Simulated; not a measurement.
Values are calculated unless marked as measured or tabulated.
Dy6+, 60 electrons, occupied as [Xe] 4f5 6s1 (not the ground configuration).

Level of theory: scalar-relativistic Kohn-Sham, PBE, spin-polarised, spherical densities, finite nucleus; open shells are filled with parallel spins first (spin-orbit coupling, left out, can overturn this in heavy ions); Fermi nuclear charge, rms radius 5.2218 fm (a radial shooting solver on a logarithmic mesh with Libxc functionals).

Energy parts (hartree):
total: -12145.5122
kinetic: 13103.1380
electron-nucleus: -29464.0123
Hartree: 4473.7147
exchange-correlation: -258.3526

Orbitals (lengths in bohr, moments of r in powers of bohr; <r^-3> diverges for s and p1/2; r(max) is where P^2 peaks):
[
 {"orbital": "1s up", "occ.": "1", "eigenvalue (hartree)": "-1975.954", "r(max)": "0.01338", "<r^-3>": "-"},
 {"orbital": "1s down", "occ.": "1", "eigenvalue (hartree)": "-1975.952", "r(max)": "0.01338", "<r^-3>": "-"},
 {"orbital": "2s up", "occ.": "1", "eigenvalue (hartree)": "-332.8146", "r(max)": "0.07605", "<r^-3>": "-"},
 {"orbital": "2s down", "occ.": "1", "eigenvalue (hartree)": "-332.8114", "r(max)": "0.07605", "<r^-3>": "-"},
 {"orbital": "2p up", "occ.": "3", "eigenvalue (hartree)": "-295.8155", "r(max)": "0.06170", "<r^-3>": "12800"},
 {"orbital": "2p down", "occ.": "3", "eigenvalue (hartree)": "-295.8131", "r(max)": "0.06169", "<r^-3>": "12800"},
 {"orbital": "3s up", "occ.": "1", "eigenvalue (hartree)": "-77.80311", "r(max)": "0.2156", "<r^-3>": "-"},
 {"orbital": "3s down", "occ.": "1", "eigenvalue (hartree)": "-77.70374", "r(max)": "0.2155", "<r^-3>": "-"},
 {"orbital": "3p up", "occ.": "3", "eigenvalue (hartree)": "-66.44341", "r(max)": "0.2118", "<r^-3>": "2719"},
 {"orbital": "3p down", "occ.": "3", "eigenvalue (hartree)": "-66.34442", "r(max)": "0.2117", "<r^-3>": "2725"},
 {"orbital": "3d up", "occ.": "5", "eigenvalue (hartree)": "-51.80895", "r(max)": "0.1732", "<r^-3>": "363.5"},
 {"orbital": "3d down", "occ.": "5", "eigenvalue (hartree)": "-51.73309", "r(max)": "0.1730", "<r^-3>": "364.4"},
 {"orbital": "4s up", "occ.": "1", "eigenvalue (hartree)": "-19.02371", "r(max)": "0.4921", "<r^-3>": "-"},
 {"orbital": "4s down", "occ.": "1", "eigenvalue (hartree)": "-18.81644", "r(max)": "0.4920", "<r^-3>": "-"},
 {"orbital": "4p up", "occ.": "3", "eigenvalue (hartree)": "-15.23412", "r(max)": "0.5129", "<r^-3>": "631.6"},
 {"orbital": "4p down", "occ.": "3", "eigenvalue (hartree)": "-15.03092", "r(max)": "0.5129", "<r^-3>": "629.5"},
 {"orbital": "4d up", "occ.": "5", "eigenvalue (hartree)": "-10.06678", "r(max)": "0.5282", "<r^-3>": "72.73"},
 {"orbital": "4d down", "occ.": "5", "eigenvalue (hartree)": "-9.86801", "r(max)": "0.5283", "<r^-3>": "72.31"},
 {"orbital": "5s up", "occ.": "1", "eigenvalue (hartree)": "-5.21945", "r(max)": "1.083", "<r^-3>": "-"},
 {"orbital": "5s down", "occ.": "1", "eigenvalue (hartree)": "-5.13078", "r(max)": "1.091", "<r^-3>": "-"},
 {"orbital": "4f up", "occ.": "5", "eigenvalue (hartree)": "-4.35521", "r(max)": "0.5072", "<r^-3>": "12.26"},
 {"orbital": "4f down", "occ.": "0", "eigenvalue (hartree)": "-4.16352", "r(max)": "0.5089", "<r^-3>": "12.08"},
 {"orbital": "5p up", "occ.": "3", "eigenvalue (hartree)": "-4.13006", "r(max)": "1.190", "<r^-3>": "121.6"},
 {"orbital": "5p down", "occ.": "3", "eigenvalue (hartree)": "-4.05862", "r(max)": "1.200", "<r^-3>": "118.0"},
 {"orbital": "6s up", "occ.": "1", "eigenvalue (hartree)": "-2.15524", "r(max)": "2.280", "<r^-3>": "-"},
 {"orbital": "6s down", "occ.": "0", "eigenvalue (hartree)": "-2.09117", "r(max)": "2.289", "<r^-3>": "-"}
]

The highest occupied level is 6s up at -58.647 eV. The configuration is held as typed, so some empty levels lie below it. The density falls to 0.001 e/bohr^3 at r = 3.48 bohr.

Cost: the run behind this took 0.32 s of wall time on one thread (processor not recorded).
